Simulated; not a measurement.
Species: Fr I. Configuration: [Hg] 6p4 7s1 7p2 (not the ground configuration). All-electron calculation, scalar-relativistic Kohn-Sham, exchange-only PBE, spin-polarised, spherical densities, point nucleus; open shells are filled with parallel spins first (spin-orbit coupling, left out, can overturn this in heavy ions). Program: a radial shooting solver on a logarithmic mesh with Libxc functionals.

Normalised radial functions P(r) = r R(r), r in bohr:

| r | 6s up | 6p up | 7p up |
|---|---|---|---|
| 0.001829 | 0.0738 | 0.0040 | 0.0014 |
| 0.002163 | 0.0809 | 0.0053 | 0.0018 |
| 0.002538 | 0.0877 | 0.0068 | 0.0023 |
| 0.003003 | 0.0946 | 0.0089 | 0.0030 |
| 0.003524 | 0.1007 | 0.0115 | 0.0039 |
| 0.004168 | 0.1059 | 0.0149 | 0.0051 |
| 0.004931 | 0.1095 | 0.0193 | 0.0066 |
| 0.005787 | 0.1106 | 0.0245 | 0.0084 |
| 0.006845 | 0.1086 | 0.0314 | 0.0107 |
| 0.008033 | 0.1026 | 0.0395 | 0.0135 |
| 0.009502 | 0.0910 | 0.0497 | 0.0170 |
| 0.01124 | 0.0732 | 0.0618 | 0.0211 |
| 0.01319 | 0.0497 | 0.0751 | 0.0257 |
| 0.0156 | 0.0180 | 0.0904 | 0.0309 |
| 0.01831 | -0.0182 | 0.1055 | 0.0361 |
| 0.02166 | -0.0603 | 0.1206 | 0.0412 |
| 0.02562 | -0.1028 | 0.1326 | 0.0453 |
| 0.03007 | -0.1384 | 0.1384 | 0.0473 |
| 0.03557 | -0.1630 | 0.1350 | 0.0461 |
| 0.04174 | -0.1666 | 0.1189 | 0.0406 |
| 0.04938 | -0.1421 | 0.0857 | 0.0293 |
| 0.05795 | -0.0883 | 0.0375 | 0.0128 |
| 0.06855 | -0.0033 | -0.0275 | -0.0095 |
| 0.08109 | 0.0971 | -0.0984 | -0.0337 |
| 0.09516 | 0.1841 | -0.1572 | -0.0538 |
| 0.1126 | 0.2349 | -0.1908 | -0.0652 |
| 0.1321 | 0.2178 | -0.1786 | -0.0609 |
| 0.1563 | 0.1190 | -0.1096 | -0.0373 |
| 0.1848 | -0.0443 | 0.0086 | 0.0032 |
| 0.2169 | -0.2103 | 0.1383 | 0.0476 |
| 0.2566 | -0.3224 | 0.2448 | 0.0837 |
| 0.3011 | -0.3096 | 0.2716 | 0.0924 |
| 0.3562 | -0.1507 | 0.1930 | 0.0649 |
| 0.418 | 0.0963 | 0.0274 | 0.0076 |
| 0.4945 | 0.3546 | -0.1877 | -0.0659 |
| 0.585 | 0.4919 | -0.3621 | -0.1242 |
| 0.6865 | 0.4345 | -0.4179 | -0.1401 |
| 0.812 | 0.1747 | -0.3212 | -0.1019 |
| 0.9529 | -0.1887 | -0.0957 | -0.0195 |
| 1.127 | -0.5684 | 0.2166 | 0.0896 |
| 1.333 | -0.8313 | 0.5184 | 0.1859 |
| 1.565 | -0.9172 | 0.7241 | 0.2346 |
| 1.851 | -0.8401 | 0.8104 | 0.2187 |
| 2.172 | -0.6597 | 0.7660 | 0.1361 |
| 2.57 | -0.4360 | 0.6226 | -0.0056 |
| 3.04 | -0.2437 | 0.4385 | -0.1725 |
| 3.567 | -0.1189 | 0.2754 | -0.3224 |
| 4.22 | -0.0467 | 0.1473 | -0.4402 |
| 4.952 | -0.0157 | 0.0697 | -0.4883 |
| 5.858 | -0.0039 | 0.0263 | -0.4621 |
| 6.874 | -0.0008 | 0.0084 | -0.3821 |
| 8.132 | -0.0001 | 0.0020 | -0.2749 |
| 9.619 | 0.0000 | 0.0004 | -0.1747 |
| 11.29 | 0.0000 | 0.0000 | -0.1000 |
| 13.35 | 0.0000 | 0.0000 | -0.0471 |
| 15.67 | 0.0000 | 0.0000 | -0.0191 |
| 18.54 | 0.0000 | 0.0000 | -0.0060 |

6s up: eigenvalue -37.050 eV, 5 radial nodes at r = 0.0169, 0.0689, 0.177, 0.394, 0.880 bohr, <r> = 1.73 bohr, 90 % of the charge inside 2.46 bohr. 6p up: eigenvalue -19.736 eV, 4 radial nodes at r = 0.0641, 0.183, 0.427, 1.01 bohr, <r> = 2.13 bohr, 90 % of the charge inside 3.07 bohr. 7p up: eigenvalue -2.341 eV, 5 radial nodes at r = 0.0640, 0.183, 0.426, 0.983, 2.55 bohr, <r> = 5.79 bohr, 90 % of the charge inside 8.40 bohr.

Cost: the run behind this took 0.45 s on one thread (processor not recorded).
